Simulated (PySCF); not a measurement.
Compound: C7H7F.
Bonds: C1–C2, C2–C3 (aromatic), C3–C4 (aromatic), C4–C5 (aromatic), C5–C6 (aromatic), C6–F7, C6–C8 (aromatic), C2–C8 (aromatic). Hydrogens: H9, H10, H11 on C1; H12 on C3; H13 on C4; H14 on C5; H15 on C8.

Computed with PySCF at wB97X-D/pcSseg-2, non-relativistic, on one gas-phase PBE0-D3(BJ)/def2-TZVP geometry that isn't relaxed in the solvent. The solvent is an IEF-PCM continuum (cavity from Bondi-type radii × 1.2). Specific hydrogen bonds and non-electrostatic terms are outside this model.

Gas phase at wB97X-D/pcSseg-2: HOMO -8.81 eV, LUMO 1.33 eV, dipole 1.82 D.

What does the continuum do to the energy, the frontier levels and the dipole at wB97X-D/pcSseg-2 in chloroform?

```json
{"solvent": "chloroform", "ε": "4.711", "E(solvent) − E(gas) (kcal/mol)": "-2.25", "polarisation term (kcal/mol)": "-2.47", "distortion of the solute (kcal/mol)": "0.22", "HOMO (eV)": "-8.79", "LUMO (eV)": "1.38", "dipole (D)": "2.20"}
```

The first energy column is the sum of the next two and covers electrostatics alone.

Which radius a makes the point-dipole formula ΔE = −[(ε − 1)/(2ε + 1)]·μ²/a³ give the value in chloroform, with the gas-phase dipole?

μ = 0.716 au and |ΔE| = 0.00359 Eh give a = 1.96 Å; the farthest nucleus lies 3.16 Å from the centroid of the nuclei, so such a sphere wouldn't even hold the nuclei. The formula assumes a rigid point dipole at the centre of a sphere.

wB97X-D is run here without its empirical dispersion term; that term would change no orbital, density or response property at a fixed geometry.

Run times: of two timed runs behind this (wB97X-D/pcSseg-2 NMR shielding; inputs of 15 atoms), the shorter took 45 s of wall time and the longer 48 s, on 2 threads of Intel Xeon 6975P-C. The hosts were shared with other jobs.
